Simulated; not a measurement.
`BB(F)/C=C/C` + CH₄ → `BB(C)F` + propene  (formal exchange of groups at a B–C bond)

Computed with an electronic-structure code on PBE0-D4/def2-TZVP structures; ΔE is electronic, products minus reactants. CCSD(T)/CBS is the MP2 limit (def2-TZVPP, def2-QZVPP) plus CCSD(T) − MP2 in def2-TZVPP, frozen cores. This one scheme is used for every species. DFT in def2-TZVPP. One conformer a species, not always the lowest.

`BB(F)/C=C/C`:

```xyz
13

B    -2.019    0.074    2.161
B    -0.747    0.594    1.186
F    -0.206    1.799    1.442
C    -0.153   -0.217    0.011
C     0.860    0.253   -0.727
C     1.503   -0.441   -1.871
H    -3.165    0.298    1.888
H    -1.837   -0.567    3.158
H    -0.552   -1.199   -0.243
H     1.263    1.235   -0.478
H     1.430    0.166   -2.779
H     1.051   -1.415   -2.064
H     2.573   -0.581   -1.684
```

CH₄:

Cartesian coordinates in Å:
```
C 0.000 0.000 0.000
H -1.074 0.044 0.180
H 0.188 -0.473 -0.964
H 0.477 -0.581 0.789
H 0.409 1.010 -0.005
```

`BB(C)F`:

Cartesian coordinates in Å:
```
B -0.406 0.358 1.529
B -0.078 0.567 -0.106
C 0.331 -0.600 -1.068
F -0.150 1.792 -0.646
H -1.509 0.104 1.925
H 0.457 0.389 2.361
H 0.262 -1.599 -0.633
H 1.369 -0.441 -1.383
H -0.277 -0.569 -1.978
```

`C=CC`:

```xyz
9

C    -0.155   -1.153    0.752
C    -0.315    0.122    0.426
C     0.277    0.781   -0.771
H     0.442   -1.823    0.141
H    -0.614   -1.574    1.639
H    -0.923    0.754    1.071
H    -0.503    1.198   -1.416
H     0.922    1.616   -0.481
H     0.870    0.079   -1.361
```

Question: Is it downhill or uphill in electronic energy at CCSD(T)/CBS, and by how much? (Estimate.)

Answer: the program gave: Uphill: ΔE = +0.23 eV.

Question: What do these levels give: PBE-D4, r2SCAN-D4, PBE0-D4, ωB97X-V, ωB97M-V, PBE, r2SCAN, PBE0, SCS-MP2/def2-QZVPP, HF/CBS(def2), MP2/CBS(def2), CCSD/CBS(def2)? (Estimate.)

Answer: The calculation gave: PBE-D4 0.25, r2SCAN-D4 0.26, PBE0-D4 0.24, ωB97X-V 0.22, ωB97M-V 0.22, PBE 0.23, r2SCAN 0.25, PBE0 0.22, SCS-MP2/def2-QZVPP 0.24, HF/CBS(def2) 0.22, MP2/CBS(def2) 0.25, CCSD/CBS(def2) 0.21 eV.

Largest T1 diagnostic among the species: 0.012.

Wall times of runs on species here (5 to 13 atoms): PBE-D4/def2-TZVPP single point (4 runs), 0.3 to 3.2 s each on 2 to 4 threads; r2SCAN-D4/def2-TZVPP single point (4 runs), 0.6 to 6.5 s each on 2 to 4 threads; wB97X-V/def2-TZVPP single point (4 runs), 0.75 to 10 s each on 2 to 4 threads; wB97M-V/def2-TZVPP single point (4 runs), 0.9 to 15 s each on 2 to 4 threads; PBE0-D4/def2-TZVP relaxation (4 runs), 0.85 to 64 s each on 2 to 4 threads; PBE0-D4/def2-TZVP vibrational analysis (3 runs), 1.7 to 75 s each on 2 threads. They ran on AMD EPYC 7B13 or Arm Neoverse V1 (where recorded). Some hosts were shared with other jobs. The program was a development build.
